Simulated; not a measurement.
The numbers below are computed, except where a source is named.
The radon ion Rn28+, configuration [Kr] 4d10 4f12. Code: a radial shooting solver on a logarithmic mesh with Libxc functionals. Model: Dirac Kohn-Sham, relativistic LDA (MacDonald-Vosko exchange, VWN5 correlation), spin-unpolarised, spherical densities, finite nucleus; open shells fill j = l - 1/2 first; Fermi nuclear charge, rms radius 5.6915 fm.

Normalised radial functions P(r) = r R(r) (large component), r in bohr:

```
   r/bohr * 4s1/2, o 5p1/2 (the largest magnitude, 2, reaches the edge; | marks zero, & curves that meet)
 0.001115                             o  *
 0.001452                             o   *
  0.00189                             |o   *
 0.002442                             |o    *
 0.003179                             |o    *
 0.004107                             |o     *
 0.005348                             | o    *
 0.006908                             | o    *
 0.008995                             |  o  *
  0.01171                             |   o*
  0.01513                             | *  o
   0.0197                           * |     o
  0.02545                       *     |     o
  0.03314                   *         |     o
   0.0428                  *          |   o
  0.05574                     *       |o
  0.07258                         o   *
  0.09375                     o       |         *
   0.1221                     o       |               *
   0.1577                          o  |          *
   0.2053                        *    |     o
   0.2652        *                    |           o
   0.3454  *                          |       o
   0.4497         *              o    |
   0.5809           o       *         |
   0.7564          o               *  |
   0.9771                  o          *
    1.272                         o   *
    1.644                            o*
     2.14                             &
```

4s1/2: eigenvalue -1817.6 eV, 3 radial nodes at r = 0.0175, 0.0716, 0.192 bohr, <r> = 0.352 bohr, 90 % of the charge inside 0.504 bohr. 5p1/2 (empty): eigenvalue -820.50 eV, 3 radial nodes at r = 0.0587, 0.173, 0.409 bohr, <r> = 0.690 bohr, 90 % of the charge inside 0.967 bohr.

Cost: the calculation behind this needed 0.13 s of wall time on one thread (processor not recorded).
